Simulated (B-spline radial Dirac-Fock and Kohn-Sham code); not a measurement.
## Neutral mendelevium: differential elastic cross section for electrons at 530 eV

These are calculated numbers from a B-spline atomic structure program; the model is relativistic (Dirac) partial waves in the static field of the Dirac-Fock atom with Furness-McCarthy exchange, without polarisation or absorption potentials.

The run's input, task.json:

```json
{"items": [{
  "Z": 101,
  "q": 0,
  "cfg": [[1, 0, 2], [2, 0, 2], [2, 1, 6], [3, 0, 2], [3, 1, 6], [3, 2, 10], [4, 0, 2], [4, 1, 6], [4, 2, 10], [4, 3, 14], [5, 0, 2], [5, 1, 6], [5, 2, 10], [5, 3, 13], [6, 0, 2], [6, 1, 6], [7, 0, 2]],
  "A": 258,
  "rrms": 5.8921,
  "do": "elastic",
  "energies": [[530.0, 0]],
  "theta": [5, 10, 15, 20, 25, 30, 35, 40, 45, 50, 55, 60, 65, 70, 75, 80, 85, 90, 95, 100, 105, 110, 115, 120, 125, 130, 135, 140, 145, 150, 155, 160, 165, 170, 175]
}]}
```

Launch: `python xray2_run.py task.json out`

```
θ (°)  dσ/dΩ (a₀²/sr)  Sherman function
    5            87.9            -0.001
   10            22.3            -0.001
   15            7.96             0.013
   20            4.41             0.037
   25            3.05             0.051
   30            1.91             0.050
   35           0.870             0.023
   40           0.245            -0.152
   45           0.166            -0.332
   50           0.465            -0.069
   55           0.827             0.019
   60           0.985             0.067
   65           0.852             0.113
   70           0.523             0.181
   75           0.192             0.325
   80          0.0235             0.430
   85          0.0716            -0.643
   90           0.264            -0.343
   95           0.462            -0.248
  100           0.541            -0.212
  105           0.463            -0.206
  110           0.281            -0.231
  115          0.0987            -0.323
  120         0.00826            -0.387
  125          0.0345             0.490
  130           0.129             0.211
  135           0.207             0.139
  140           0.203             0.114
  145           0.120             0.112
  150          0.0282             0.073
  155          0.0298            -0.287
  160           0.198            -0.081
  165           0.528            -0.036
  170           0.926            -0.018
  175            1.25            -0.008
```

The total elastic cross section is 14.3 a₀², the first transport cross section 3.71 a₀² and the second, weighted with (3/2) sin²θ, 5.02 a₀². The mean deflection is ⟨1 − cos θ⟩ = 0.259, and 11 % of the collisions scatter beyond 90°.

On this grid of angles the cross section has minima near 45°, 80°, 120°, 150°, from interference among the few low partial waves with large phase shifts.
